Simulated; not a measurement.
## Molecular dynamics of ClH₉HfNO₂PSi

input.yaml

```yaml
crystal:
  periodic: [false, false, false]
  atoms:
    - { symbol: Hf, position_ang: [-0.065474, -0.43214, -0.161353] }
    - { symbol: O, position_ang: [-0.04244, -0.516236, 2.030715] }
    - { symbol: Si, position_ang: [-1.08982, 0.163138, 3.208042] }
    - { symbol: H, position_ang: [-2.509546, -0.24937, 2.958011] }
    - { symbol: H, position_ang: [-0.629873, -0.382594, 4.530046] }
    - { symbol: H, position_ang: [-0.965493, 1.658021, 3.211792] }
    - { symbol: Cl, position_ang: [1.722411, 0.651462, -1.309363] }
    - { symbol: "N", position_ang: [-1.398144, 1.112013, 0.135334] }
    - { symbol: H, position_ang: [-2.363021, 1.101525, -0.217481] }
    - { symbol: H, position_ang: [-1.242851, 2.018967, 0.591772] }
    - { symbol: O, position_ang: [-1.174596, -1.639874, -1.164093] }
    - { symbol: H, position_ang: [-1.318187, -2.323709, -1.83452] }
    - { symbol: P, position_ang: [1.609692, -2.399609, 0.977249] }
    - { symbol: H, position_ang: [1.296804, -3.786722, 0.844871] }
    - { symbol: H, position_ang: [3.024226, -2.436039, 0.798685] }
    - { symbol: H, position_ang: [0.715513, -1.370235, 2.161891] }
basis:
  gaussian: { orbitals: def2-SVP }
hamiltonian:
  xc: pbe
md:
  timestep: 0.5
  n_steps: 200
  ensemble: nve
  temperature: 300.0
  initial_velocities: maxwell_boltzmann
  seed: 6247
```

Command:

```bash
$ dft run input.yaml --threads 4 --pin off --max-ram 5120MiB --backend cpu --events-out ev --progress --plain --runs-dir out
```

It starts at the highest image of a converged band, a first-order saddle point between two minima.

Output, in part (one step line in 7, the closing report, with atoms numbered from 0):

```
md step     0: t =     0.00 fs  T =   300.0 K  F+E_penalty+E_count = -36699.62753016 eV  E_kin = 0.542892 eV  conserved = -36699.08463816 eV  (33 SCF iters)
md step     7: t =     3.50 fs  T =   208.9 K  F+E_penalty+E_count = -36699.46068158 eV  E_kin = 0.378083 eV  conserved = -36699.08259904 eV  (34 SCF iters)
md step    14: t =     7.00 fs  T =   198.0 K  F+E_penalty+E_count = -36699.44092167 eV  E_kin = 0.358225 eV  conserved = -36699.08269674 eV  (34 SCF iters)
md step    21: t =    10.50 fs  T =   216.9 K  F+E_penalty+E_count = -36699.47588607 eV  E_kin = 0.392509 eV  conserved = -36699.08337723 eV  (33 SCF iters)
md step    28: t =    14.00 fs  T =   289.7 K  F+E_penalty+E_count = -36699.60800031 eV  E_kin = 0.524166 eV  conserved = -36699.08383391 eV  (34 SCF iters)
md step    35: t =    17.50 fs  T =   336.4 K  F+E_penalty+E_count = -36699.69153671 eV  E_kin = 0.608710 eV  conserved = -36699.08282676 eV  (33 SCF iters)
md step    42: t =    21.00 fs  T =   363.6 K  F+E_penalty+E_count = -36699.74143420 eV  E_kin = 0.657936 eV  conserved = -36699.08349777 eV  (34 SCF iters)
md step    49: t =    24.50 fs  T =   326.1 K  F+E_penalty+E_count = -36699.67408416 eV  E_kin = 0.590034 eV  conserved = -36699.08404973 eV  (34 SCF iters)
md step    56: t =    28.00 fs  T =   320.5 K  F+E_penalty+E_count = -36699.66325558 eV  E_kin = 0.580013 eV  conserved = -36699.08324282 eV  (33 SCF iters)
md step    63: t =    31.50 fs  T =   451.5 K  F+E_penalty+E_count = -36699.89996094 eV  E_kin = 0.817051 eV  conserved = -36699.08291012 eV  (32 SCF iters)
md step    70: t =    35.00 fs  T =   627.0 K  F+E_penalty+E_count = -36700.21903996 eV  E_kin = 1.134677 eV  conserved = -36699.08436336 eV  (33 SCF iters)
md step    77: t =    38.50 fs  T =   645.4 K  F+E_penalty+E_count = -36700.25236187 eV  E_kin = 1.167938 eV  conserved = -36699.08442434 eV  (32 SCF iters)
md step    84: t =    42.00 fs  T =   529.1 K  F+E_penalty+E_count = -36700.04018381 eV  E_kin = 0.957464 eV  conserved = -36699.08271978 eV  (33 SCF iters)
md step    91: t =    45.50 fs  T =   537.6 K  F+E_penalty+E_count = -36700.05591540 eV  E_kin = 0.972873 eV  conserved = -36699.08304224 eV  (32 SCF iters)
md step    98: t =    49.00 fs  T =   616.6 K  F+E_penalty+E_count = -36700.19984347 eV  E_kin = 1.115798 eV  conserved = -36699.08404558 eV  (32 SCF iters)
md step   105: t =    52.50 fs  T =   667.6 K  F+E_penalty+E_count = -36700.29183431 eV  E_kin = 1.208183 eV  conserved = -36699.08365163 eV  (33 SCF iters)
md step   112: t =    56.00 fs  T =   651.2 K  F+E_penalty+E_count = -36700.26168111 eV  E_kin = 1.178412 eV  conserved = -36699.08326883 eV  (32 SCF iters)
md step   119: t =    59.50 fs  T =   498.8 K  F+E_penalty+E_count = -36699.98548855 eV  E_kin = 0.902581 eV  conserved = -36699.08290716 eV  (33 SCF iters)
md step   126: t =    63.00 fs  T =   512.0 K  F+E_penalty+E_count = -36700.01034559 eV  E_kin = 0.926511 eV  conserved = -36699.08383419 eV  (33 SCF iters)
md step   133: t =    66.50 fs  T =   624.4 K  F+E_penalty+E_count = -36700.21307035 eV  E_kin = 1.130015 eV  conserved = -36699.08305577 eV  (32 SCF iters)
md step   140: t =    70.00 fs  T =   721.6 K  F+E_penalty+E_count = -36700.38962347 eV  E_kin = 1.305873 eV  conserved = -36699.08375081 eV  (32 SCF iters)
md step   147: t =    73.50 fs  T =   634.8 K  F+E_penalty+E_count = -36700.23264934 eV  E_kin = 1.148755 eV  conserved = -36699.08389445 eV  (33 SCF iters)
md step   154: t =    77.00 fs  T =   595.5 K  F+E_penalty+E_count = -36700.16173095 eV  E_kin = 1.077552 eV  conserved = -36699.08417893 eV  (33 SCF iters)
md step   161: t =    80.50 fs  T =   539.1 K  F+E_penalty+E_count = -36700.05807831 eV  E_kin = 0.975665 eV  conserved = -36699.08241320 eV  (33 SCF iters)
md step   168: t =    84.00 fs  T =   625.2 K  F+E_penalty+E_count = -36700.21546194 eV  E_kin = 1.131424 eV  conserved = -36699.08403776 eV  (34 SCF iters)
md step   175: t =    87.50 fs  T =   628.7 K  F+E_penalty+E_count = -36700.22197016 eV  E_kin = 1.137809 eV  conserved = -36699.08416074 eV  (33 SCF iters)
md step   182: t =    91.00 fs  T =   608.2 K  F+E_penalty+E_count = -36700.18399623 eV  E_kin = 1.100673 eV  conserved = -36699.08332299 eV  (33 SCF iters)
md step   189: t =    94.50 fs  T =   575.7 K  F+E_penalty+E_count = -36700.12456316 eV  E_kin = 1.041749 eV  conserved = -36699.08281457 eV  (33 SCF iters)
md step   196: t =    98.00 fs  T =   582.8 K  F+E_penalty+E_count = -36700.13830501 eV  E_kin = 1.054612 eV  conserved = -36699.08369347 eV  (33 SCF iters)
md step   200: t =   100.00 fs  T =   583.6 K  F+E_penalty+E_count = -36700.13925438 eV  E_kin = 1.056174 eV  conserved = -36699.08308036 eV  (35 SCF iters)
Total energy: -36700.13933922 eV, -1348.7052444683 hartree
Atom 0 at    -0.220227    -0.279230    -0.101453 Å, force     0.341399    -0.148480     0.450645 eV/Å
Atom 1 at    -0.167875    -0.606899     1.929914 Å, force     0.031202     0.027098    -2.162557 eV/Å
Atom 2 at    -1.066525     0.025605     3.141429 Å, force    -0.339852     1.282708     1.540546 eV/Å
Atom 3 at    -2.532551     0.169906     2.926430 Å, force    -0.439959    -0.391907    -0.401624 eV/Å
Atom 4 at    -0.900044    -0.698510     4.443852 Å, force     0.126194    -0.168572    -0.024457 eV/Å
Atom 5 at    -0.725806     1.491556     3.362351 Å, force     0.251561    -0.182382     0.030518 eV/Å
Atom 6 at     1.825025     0.386824    -1.175117 Å, force    -0.027018    -0.227515     0.070761 eV/Å
Atom 7 at    -1.328096     1.321856    -0.706504 Å, force    -0.647585     0.570163    -0.045003 eV/Å
Atom 8 at    -1.348811     1.499306    -1.759552 Å, force    -0.257135    -0.009857     1.571873 eV/Å
Atom 9 at    -1.996108     1.942941    -0.161901 Å, force     0.862419    -0.672979    -1.021722 eV/Å
Atom 10 at    -1.119139    -1.721372    -1.057979 Å, force     0.146879    -0.045664     0.188905 eV/Å
Atom 11 at    -1.766642    -2.402379    -0.817368 Å, force     0.006265    -0.079047    -0.137881 eV/Å
Atom 12 at     2.248778    -2.796513     0.960852 Å, force     0.777219    -0.747041    -0.472143 eV/Å
Atom 13 at     2.716573    -4.154125     0.711672 Å, force    -0.685466    -0.016072    -0.155421 eV/Å
Atom 14 at     3.631453    -2.520463     0.663556 Å, force    -0.073642     0.616674     0.005468 eV/Å
Atom 15 at     2.573254    -3.022553     2.321862 Å, force    -0.072481     0.192872     0.562091 eV/Å
Dipole moment:    -0.431302    -0.267950     0.125311 e Å
```

The run went to its last step. The conserved energy stayed within 0.15 meV per atom of its start (net change 0.097 meV per atom), so the integration is sound. The kinetic energy rose, since the run started high on the potential surface and went downhill. It ends in pieces (ClH6HfNO2Si + H3P), so much of that is their flight and rotation, not heat. A run of 0.1 ps of so small a system gives no equilibrium averages. The orbitals stay closed-shell, which can raise the energy where a bond breaks towards radicals; this wasn't checked here.

Between its relaxed ends the band would form Hf1–P13, O2–H16, Si3–O11 and break P13–H16. These pairs go: Hf1–P13 2.82 → 3.68 Å, O2–H16 1.15 → 3.67 Å, Si3–O11 4.73 → 4.55 Å, P13–H16 1.81 → 1.42 Å. In the last frame they stand as before the step (other bonds may differ from the relaxed reactants and products). It ends as ClH6HfNO2Si + H3P. Pairs count as bonded within 1.25 times the sum of covalent radii (0.12 Å more for H–H).

Last frame:

```xyz
16
Properties=species:S:1:pos:R:3
Hf -0.220 -0.279 -0.102
O -0.168 -0.607 1.930
Si -1.067 0.026 3.141
H -2.533 0.170 2.926
H -0.900 -0.699 4.444
H -0.726 1.492 3.362
Cl 1.825 0.387 -1.175
N -1.328 1.322 -0.707
H -1.349 1.499 -1.760
H -1.996 1.943 -0.162
O -1.119 -1.721 -1.058
H -1.767 -2.402 -0.817
P 2.249 -2.796 0.961
H 2.717 -4.154 0.712
H 3.631 -2.521 0.664
H 2.573 -3.023 2.322
```

Run time: 12 min on 4 threads of Arm Neoverse V1 (shared host), peak memory 0.28 GiB.
